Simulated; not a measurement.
Isolated molecules relaxed with PBE0-D4/def2-TZVP; ΔE leaves out vibrations. CBS: MP2 limit from def2 TZ/QZ plus the TZ coupled-cluster correction, frozen cores. Functionals use def2-TZVPP. B3LYP here is the variant with VWN-RPA as its local correlation; programs differ in this. Each species was taken in one conformer, which may not be the lowest. Close contacts that the SMILES don't draw, and that count in the energies: O···B 1.73 Å in `BC(=O)CO`.

`BC(=O)CO` + `C[SiH2]N` → `C[SiH2]NCO` + `BC=O`  (substitution at a C–C bond)

```
             level  ΔE (kcal/mol)  difference from CCSD(T)/CBS
            PBE-D4           14.0                          0.0
           PBE0-D4           15.4                          1.4
          B3LYP-D4           12.7                         -1.3
           ωB97X-V           14.6                          0.6
            B2PLYP           13.0                         -1.0
               PBE           14.1                          0.1
              PBE0           15.5                          1.5
     HF/def2-TZVPP           11.4                         -2.6
    MP2/def2-TZVPP           14.4                          0.4
SCS-MP2/def2-TZVPP           13.4                         -0.6
   CCSD/def2-TZVPP           13.9                         -0.1
CCSD(T)/def2-TZVPP           13.9                         -0.1
     HF/def2-QZVPP           11.2                         -2.8
      HF/CBS(def2)           11.2                         -2.8
     MP2/CBS(def2)           14.5                          0.5
    CCSD/CBS(def2)           14.0                          0.0
       CCSD(T)/CBS           14.0                            0
```

Largest T1 diagnostic among the species: 0.021, so the coupled-cluster value is less sure than usual.

In def2-TZVPP, CCSD(T) changes the Hartree–Fock value by +2.5 kcal/mol (the triples alone add −0.0 kcal/mol) and MP2 changes it by +3.0 kcal/mol. From PBE to PBE0 (25 % exact exchange), in def2-TZVPP and without D4, ΔE moves by +1.4 kcal/mol.

CCSD(T)/CBS has its own doubt, a few kJ/mol and more with outer-core shells, so smaller differences from it don't rank the levels.

Wall-clock times of runs on species here (6 to 14 atoms): PBE-D4/def2-TZVPP single point (4 runs), 1.1 to 3.6 s each on 2 to 4 threads; PBE0-D4/def2-TZVPP single point (4 runs), 1.1 to 3.9 s each on 2 to 4 threads; wB97X-V/def2-TZVPP single point (4 runs), 3.5 to 12 s each on 2 to 4 threads; MP2/def2-QZVPP single point (4 runs), 5.5 to 35 s each on 2 to 4 threads; CCSD(T)/def2-TZVPP single point (4 runs), 8 s to 3.3 min each on 2 to 4 threads; PBE0-D4/def2-TZVP vibrational analysis (3 runs), 29 s to 3.2 min each on 2 threads. They ran on Arm Neoverse V1 or Intel Xeon Platinum 8559C (where recorded). Some hosts were shared with other jobs. The program was a development build.
